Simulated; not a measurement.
Reactions of C$_{3}$H$_{8}$S$_{2}$ (`CSCCS`).

Computed with an electronic-structure code on PBE0-D4/def2-TZVP structures; ΔE is electronic, products minus reactants. CBS: MP2 limit from def2 TZ/QZ plus the TZ coupled-cluster correction, frozen cores. This one scheme is used for every species. Functionals use def2-TZVPP. B3LYP here is the variant with VWN-RPA as its local correlation; programs differ in this. Triplets are unrestricted, without spin–orbit coupling. Each species was taken in one conformer, which may not be the lowest.

```csv
reaction,CCSD(T)/CBS(def2) (eV)
`CSCCS` + NH₃ → `CSCN` + CH₃SH,0.40
`CSCCS` → `CSC(C)S`,0.01
`CSCCS` + `BO` → `BOCCS` + CH₃SH,0.43
`CSCCS` + H₂ → `CCS` + CH₃SH,-0.58
`CSCCS` + H₂O → `CSCO` + CH₃SH,?
`CSCCS` + CH₃NH₂ → `NCCS` + `CSC`,-0.06
`CSCCS` → `[CH2]` (triplet) + `SCCS`,4.47
`CSCCS` + NH₃ → `CSCCN` + H₂S,?
`CSCCS` + `N=CO` → `COC=N` + `SCCS`,?
`CSCCS` → `CCSSC`,-0.29
```

Problem. Fill in the missing values. (Estimate.)

Solution. Computed: `CSCCS` + H₂O → `CSCO` + CH₃SH: +0.52 eV; `CSCCS` + NH₃ → `CSCCN` + H₂S: +0.26 eV; `CSCCS` + `N=CO` → `COC=N` + `SCCS`: +0.41 eV.

Largest T1 diagnostic: 0.014, for `N=CO`.

Wall times of runs on species here (2 to 14 atoms): PBE0-D4/def2-TZVPP single point (21 runs), 0.05 to 7 s each; PBE0-D4/def2-TZVP vibrational analysis (19 runs), 0.15 s to 3.2 min each. They ran on 2 to 4 threads of various AMD EPYC, Arm Neoverse and Intel Xeon processors (where recorded). Some hosts were shared, and the program was a development build.
